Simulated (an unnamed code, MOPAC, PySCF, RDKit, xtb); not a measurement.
Complex: H2 (SMILES [H][H]) (first 2 atoms) with C3H6O (SMILES CC(C)=O); geometry from B3LYP-D3(BJ)/def2-TZVP, rigid monomers moved along the line of their centres of mass till H2···O6 is 2.33 Å.
(charge 0, multiplicity 1):
```xyz
12

H     -0.34820    -0.23172    -0.37030
H     -0.25523    -0.43205     0.34241
C      0.43698    -0.30543     4.88856
C      0.24738    -0.00636     3.41826
C      0.30941     1.44940     3.01389
O      0.05601    -0.88618     2.61072
H      1.42839     0.02383     5.21057
H     -0.29038     0.24948     5.48620
H      0.32904    -1.37199     5.07026
H      0.21134     1.54552     1.93550
H     -0.49271     2.00569     3.50604
H      1.25120     1.89534     3.34294
```

| level | interaction energy (kcal/mol) | cost |
|---|---|---|
| UFF | 1.05 | - |
| GFN-FF | -0.33 | - |
| AM1 | -0.65 | - |
| PM3 | 0.69 | - |
| PM6 | -0.33 | - |
| PM7 | -0.05 | - |
| GFN1-xTB | -0.38 | - |
| GFN2-xTB | -0.47 | - |
| HF/STO-3G (no counterpoise) | -0.14 | - |
| HF/3-21G (no counterpoise) | -1.65 | - |
| HF/6-31G* | 0.79 | - |
| HF/6-31G* (no counterpoise) | 0.12 | - |
| HF/aug-cc-pVDZ | 0.58 | - |
| PBE/def2-TZVPPD | -0.41 | ×1 |
| PBE-D3(BJ)/def2-TZVPPD | -0.88 | ×1 |
| PBE-D4/def2-TZVPPD | -0.87 | ×1 |
| BP86/6-31G* (no counterpoise) | -0.54 | - |
| r2SCAN/def2-TZVPPD | -0.22 | ×2 |
| r2SCAN-D3(BJ)/def2-TZVPPD | -0.41 | ×2 |
| r2SCAN-D4/def2-TZVPPD | -0.39 | ×2 |
| B3LYP/3-21G (no counterpoise) | -3.17 | - |
| B3LYP/6-31G* | 0.22 | - |
| B3LYP/6-31G* (no counterpoise) | -0.94 | - |
| B3LYP/6-311+G** (no counterpoise) | 0.03 | - |
| B3LYP/def2-TZVPPD | 0.10 | ×1 |
| B3LYP-D3(BJ)/def2-TZVPPD | -0.60 | ×1 |
| B3LYP-D4/def2-TZVPPD | -0.59 | ×1 |
| PBE0/def2-TZVPPD | -0.36 | ×1 |
| PBE0-D3(BJ)/def2-TZVPPD | -0.78 | ×1 |
| PBE0-D4/def2-TZVPPD | -0.77 | ×1 |
| M06-2X/6-31G* (no counterpoise) | -1.26 | - |
| wB97X-V/def2-TZVPPD | -0.56 | ×3 |
| wB97M-V/def2-TZVPPD | -0.51 | ×4 |
| MP2/6-31G* | 0.55 | - |
| MP2/6-31G* (no counterpoise) | -0.71 | - |
| MP2/aug-cc-pVDZ | -0.19 | - |
| SCS-MP2/aug-cc-pVDZ | 0.08 | - |
| CCSD/aug-cc-pVDZ | -0.08 | - |
| CCSD(T)/aug-cc-pVDZ | -0.21 | ×10 |

The rows run from -3.17 (B3LYP/3-21G (no counterpoise)) to 1.05 kcal/mol (UFF). In aug-cc-pVDZ the value moves HF 0.58, MP2 -0.19, CCSD -0.08, CCSD(T) -0.21, a shift of -0.79 from HF to CCSD(T). The dispersion term adds -0.47 in PBE-D3(BJ), -0.46 in PBE-D4, -0.19 in r2SCAN-D3(BJ). The 6 functionals in def2-TZVPPD without D3 or D4 span 0.66, from wB97X-V to B3LYP.

Interaction energies are E(AB) − E(A) − E(B) at the monomers' geometry in the complex; basis-set methods are counterpoise corrected. Rows marked so take none. RDKit's UFF carries no charges.

Correlated levels freeze the cores. Rows in 3-21G, 6-311+G**, 6-31G*, STO-3G carry no dispersion term and start afresh at each structure (6-31G* with six Cartesian d functions). MP2/6-31G* freezes PySCF's default core. The state that AM1, PM3, PM6, PM7 reach isn't checked; PM7 holds dispersion and hydrogen-bond terms.

Run with the unnamed code (Gaussian orbitals); MOPAC for AM1, PM3, PM6, PM7 (differences of heats of formation); PySCF for 3-21G rows, 6-311+G** rows, 6-31G* rows, STO-3G rows, the dispersion terms; RDKit for the force fields; xtb for the GFN methods. Values without a source in brackets are computed.

Costs are rough ratios of core time to PBE/def2-TZVPPD (about 10 s over the structures, on one shared machine); a dash marks a level with no comparable run of its own.

The unnamed code is an electronic-structure program.
